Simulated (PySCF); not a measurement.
One formula, C3H12N2OSi, several structures.

PySCF, CAM-B3LYP/def2-SVPD, density fitting, gas phase; each molecule at its own GFN2-xTB geometry, one conformer. Singlet excitations by full TDDFT with frozen cores and triplets by Tamm–Dancoff TDDFT. 

Torsions of the conformers computed, which needn't be the lowest (atom-mapped SMILES):
- `[CH3:1][CH2:2][O:3][Si:4]([CH3:5])([NH2:6])[NH2:7]`: C1–C2–O3–Si4 88°, C2–O3–Si4–C5 -162°, H–N6–Si4–O3 68°, H–N6–Si4–O3 -159°, H–N7–Si4–O3 179°, H–N7–Si4–O3 44°
- `[CH3:1][NH:2][CH2:3][Si@@H:4]([NH2:5])[O:6][CH3:7]`: C1–N2–C3–Si4 65°, N2–C3–Si4–N5 39°, C3–Si4–O6–C7 178°, H–N5–Si4–C3 -62°, H–N5–Si4–C3 78°
- `[CH3:1][CH:2]([CH3:3])[Si:4]([NH2:5])([NH2:6])[OH:7]`: C1–C2–Si4–N5 -178°, H–N5–Si4–C2 179°, H–N5–Si4–C2 47°, H–N6–Si4–C2 55°, H–N6–Si4–C2 -172°, H–O7–Si4–C2 65°
- `[CH3:1][NH:2][Si@@H:3]([OH:4])[N:5]([CH3:6])[CH3:7]`: C1–N2–Si3–O4 55°, N2–Si3–N5–C6 -158°, H–O4–Si3–N2 53°
- `[CH3:1][O:2][Si@H:3]([NH2:4])[N:5]([CH3:6])[CH3:7]`: C1–O2–Si3–N4 -52°, O2–Si3–N5–C6 180°, H–N4–Si3–O2 63°, H–N4–Si3–O2 -161°
- `[CH3:1][CH2:2][Si:3]([NH2:4])([NH2:5])[O:6][CH3:7]`: C1–C2–Si3–N4 -176°, C2–Si3–O6–C7 -60°, H–N4–Si3–C2 170°, H–N4–Si3–C2 -57°, H–N5–Si3–C2 178°, H–N5–Si3–C2 -50°
- `[CH3:1][CH2:2][NH:3][Si@@H:4]([OH:5])[NH:6][CH3:7]`: C1–C2–N3–Si4 -80°, C2–N3–Si4–O5 177°, N3–Si4–N6–C7 -173°, H–O5–Si4–N3 58°
- `[CH3:1][CH2:2][O:3][Si@H:4]([NH2:5])[NH:6][CH3:7]`: C1–C2–O3–Si4 -179°, C2–O3–Si4–N5 49°, O3–Si4–N6–C7 -179°, H–N5–Si4–O3 -174°, H–N5–Si4–O3 50°
- `[CH3:1][CH2:2][NH:3][Si@@H:4]([NH2:5])[O:6][CH3:7]`: C1–C2–N3–Si4 -83°, C2–N3–Si4–N5 -167°, N3–Si4–O6–C7 -174°, H–N5–Si4–N3 64°, H–N5–Si4–N3 -70°

The conformers of `CCCN[Si@@H](N)O`, `CCCO[SiH](N)N`, `COCC[SiH](N)N` and `C[Si@@H](O)NCCN` aren't listed.

Reference: `CCO[Si](C)(N)N`, with HOMO energy -8.63 eV, LUMO energy 0.95 eV, lowest singlet excitation 6.45 eV, lowest triplet excitation 6.14 eV and mean polarisability 80.9 au.

Changes against it:

| molecule | Δ electronic energy (kcal/mol) | Δ HOMO energy (eV) | Δ LUMO energy (eV) | Δ lowest singlet excitation (eV) | Δ lowest triplet excitation (eV) | Δ mean polarisability (au) |
| --- | --- | --- | --- | --- | --- | --- |
| CCCN[Si@@H](N)O | +6.5 | +0.62 | +0.15 | -0.15 | -0.05 | +0.7 |
| CCCO[SiH](N)N | +12.1 | -0.15 | +0.15 | +0.08 | +0.04 | +0.6 |
| CO[Si@H](N)N(C)C | +30.9 | +1.09 | +0.22 | -0.47 | -0.27 | +1.1 |
| CC[Si](N)(N)OC | +4.3 | -0.08 | +0.09 | +0.14 | +0.14 | -0.7 |
| COCC[SiH](N)N | +41.2 | +0.19 | +0.30 | +0.04 | +0.04 | +2.8 |
| CCN[Si@@H](O)NC | +17.7 | +0.59 | +0.22 | -0.35 | -0.26 | +0.7 |
| CCO[Si@H](N)NC | +19.9 | +0.62 | +0.15 | -0.48 | -0.39 | +0.9 |
| CCN[Si@@H](N)OC | +19.8 | +0.60 | +0.26 | -0.25 | -0.16 | +0.9 |
| C[Si@@H](O)NCCN | +27.5 | +0.53 | +0.17 | -0.20 | -0.14 | +1.9 |

Rows whose labels were lost:

```json
{"row": "P", "Δ electronic energy (kcal/mol)": "+46.0", "Δ HOMO energy (eV)": "+1.30", "Δ LUMO energy (eV)": "+0.03", "Δ lowest singlet excitation (eV)": "-1.10", "Δ lowest triplet excitation (eV)": "-0.99", "Δ mean polarisability (au)": "+1.6"}
{"row": "Q", "Δ electronic energy (kcal/mol)": "-6.7", "Δ HOMO energy (eV)": "-0.16", "Δ LUMO energy (eV)": "-0.12", "Δ lowest singlet excitation (eV)": "+0.10", "Δ lowest triplet excitation (eV)": "+0.12", "Δ mean polarisability (au)": "-0.8"}
{"row": "R", "Δ electronic energy (kcal/mol)": "+25.9", "Δ HOMO energy (eV)": "+0.97", "Δ LUMO energy (eV)": "+0.19", "Δ lowest singlet excitation (eV)": "-0.49", "Δ lowest triplet excitation (eV)": "-0.31", "Δ mean polarisability (au)": "+1.0"}
```

Which row belongs to which of `CNC[Si@@H](N)OC`, `CC(C)[Si](N)(N)O` and `CN[Si@@H](O)N(C)C`?

P = `CNC[Si@@H](N)OC`, Q = `CC(C)[Si](N)(N)O` and R = `CN[Si@@H](O)N(C)C`. P and Q are told apart most clearly by the electronic energy (+46.0 against -6.7 kcal/mol); P and R are told apart most clearly by the electronic energy (+46.0 against +25.9 kcal/mol); Q and R are told apart most clearly by the electronic energy (-6.7 against +25.9 kcal/mol); R comes close to the labelled row of `CO[Si@H](N)N(C)C` in every column.

Which row has the smallest HOMO–LUMO gap and which the largest, and does the HOMO or the LUMO shift more there?

Smallest, counted from the reference: P, -1.27 eV (HOMO +1.30, LUMO +0.03), the larger shift being that of the HOMO. Largest: `CCCO[SiH](N)N`, +0.30 eV (HOMO -0.15, LUMO +0.15), the larger shift being that of neither alone.

Fit a straight line for the change of the lowest singlet excitation against that of the lowest triplet excitation over the labelled rows, and test it on P, Q and R.

Over the 9 labelled rows the slope is 1.3 eV/eV, the intercept -0.03 eV, r = 0.98 and the standard error 0.052 eV. P: predicted -1.32, computed -1.10 eV; Q: predicted +0.13, computed +0.10 eV; R: predicted -0.43, computed -0.49 eV. The mean miss is 0.1 eV, against 0.5 eV for guessing the labelled rows' mean: the line carries over to these rows.

Cost: 13 timed runs behind this (TDDFT CAM-B3LYP/def2-SVPD; inputs of 19 atoms) needed 69 to 95 s of wall time each (median 86 s), on one thread of various Arm Neoverse and Intel Xeon processors. The hosts were shared with other jobs, which can slow a run.
